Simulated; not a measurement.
C3H4CuFN2⁺, that is Cu(IH)F with one electron fewer. Total charge 1; doublet. Geometry PBE0-D4/def2-SVP, that of the neutral singlet; atoms count from 1.

```tsv
atom	x (Å)	y (Å)	z (Å)
Cu1	0.0172	1.5003	2.0649
C2	0.0046	0.4040	0.5567
N3	-0.4564	-0.8631	0.4340
C4	-0.3025	-1.3672	-0.8390
C5	0.2826	-0.3777	-1.5626
N6	0.4542	0.6757	-0.6913
H7	-0.8659	-1.3638	1.2116
H8	-0.6141	-2.3675	-1.1250
H9	0.5832	-0.3427	-2.6056
H10	0.8681	1.5669	-0.9312
F11	0.0290	2.5351	3.4877
```

Q: Estimate the Mulliken populations from the PBE0/def2-TZVP orbitals of the program.

A: 
```json
{"atom": "Cu1", "charge (e)": "0.75", "spin (α − β)": "0.89", "d electrons": "9.36"}
{"atom": "C2", "charge (e)": "0.07", "spin (α − β)": "0.00", "d electrons": "–"}
{"atom": "N3", "charge (e)": "-0.18", "spin (α − β)": "-0.01", "d electrons": "–"}
{"atom": "C4", "charge (e)": "-0.04", "spin (α − β)": "0.00", "d electrons": "–"}
{"atom": "C5", "charge (e)": "-0.04", "spin (α − β)": "0.00", "d electrons": "–"}
{"atom": "N6", "charge (e)": "-0.18", "spin (α − β)": "-0.01", "d electrons": "–"}
{"atom": "H7", "charge (e)": "0.28", "spin (α − β)": "0.00", "d electrons": "–"}
{"atom": "H8", "charge (e)": "0.22", "spin (α − β)": "0.00", "d electrons": "–"}
{"atom": "H9", "charge (e)": "0.22", "spin (α − β)": "0.00", "d electrons": "–"}
{"atom": "H10", "charge (e)": "0.28", "spin (α − β)": "0.00", "d electrons": "–"}
{"atom": "F11", "charge (e)": "-0.39", "spin (α − β)": "0.12", "d electrons": "–"}
```
Mulliken values depend strongly on the basis.

Q: Where does the spin sit?

A: Summed by element: Cu 0.89, C 0.00, N -0.01, H 0.00, F 0.12, of 1 unpaired in all. Largest on single atoms: Cu1 0.89, F11 0.12, N3 -0.01.

Q: And the Mayer bond orders between heavy atoms (over 0.3)?

A: Cu1–C2 0.85 (1.86 Å); Cu1–F11 0.93 (1.76 Å); C2–N3 1.32 (1.35 Å); C2–N6 1.32 (1.35 Å); N3–C4 1.18 (1.38 Å); C4–C5 1.67 (1.36 Å); C5–N6 1.18 (1.38 Å).
